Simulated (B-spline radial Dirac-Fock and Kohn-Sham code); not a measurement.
**Core and valence levels of Th²⁵⁺**

System: thorium as Th²⁵⁺, [Kr] 4d10 4f14 5s2 5p3; nuclear rms radius 5.7848 fm (A = 232).

Calculated with a radial atomic solver, using Dirac-Fock (average of configuration) total-energy differences with a finite nucleus, the Breit interaction including its frequency dependence, and self-energy and vacuum-polarisation corrections. Correlation and solid-state effects are left out. Energies are counted from the vacuum level. Subshells whose hole state is unreliable or did not converge are left out.

All terms are in eV, carry their sign (relaxation lowers the binding energy) and add up to the binding energy; ⟨r⟩ is the mean radius of the orbital in the initial state.

```csv
subshell,−ε (Koopmans),relaxation,Breit,self-energy,vacuum polarisation,binding energy,⟨r⟩ (bohr)
1s,111078.2,-88.75,-444.52,-312.37,75.53,110308.1,0.014
2s,21275.6,-48.31,-54.65,-50.31,11.67,21134.0,0.058
2p1/2,20497.6,-54.22,-90.28,-3.89,1.24,20350.5,0.048
2p3/2,17058.7,-48.33,-49.13,-4.56,-0.36,16956.3,0.057
3s,5873.0,-22.74,-10.93,-11.84,2.72,5830.2,0.152
3p1/2,5520.9,-24.63,-18.35,-1.21,0.32,5477.0,0.143
3p3/2,4723.1,-21.30,-9.39,-1.20,-0.11,4691.1,0.161
3d3/2,4165.9,-24.66,-8.22,0.76,-0.12,4133.7,0.139
3d5/2,4003.3,-23.69,-5.49,0.34,-0.12,3974.3,0.144
4s,1964.7,-5.89,-2.72,-3.15,0.73,1953.7,0.330
4p3/2,1594.6,-4.82,-2.11,-0.27,-0.04,1587.3,0.362
4d3/2,1338.9,-5.09,-1.59,0.22,-0.04,1332.4,0.359
4d5/2,1299.3,-4.72,-0.93,0.12,-0.04,1293.7,0.369
4f5/2,964.9,-5.40,-0.27,0.19,-0.03,959.4,0.356
4f7/2,954.8,-5.19,0.02,0.15,-0.03,949.8,0.361
5s,850.2,-0.62,-0.82,-0.91,0.21,848.0,0.655
5p,746.2,-0.50,-0.83,-0.07,0.00,744.8,0.725
```

For the deepest level, K (1s), the Breit terms make up -0.403 % of the binding energy, QED -0.215 % and orbital relaxation -0.080 %.

Spin-orbit splittings: 2p 3394.2 eV, 3p 786.0 eV, 3d 159.3 eV, 4d 38.70 eV, 4f 9.67 eV.

Going to the tabulated ground configuration of the next ion removes an electron from O2,3 (5p), computed at 744.8 eV. NIST lists 750 ± 40 eV as the ionisation energy of this species (theoretical), +5.22 eV from the computed value, within the stated uncertainty.
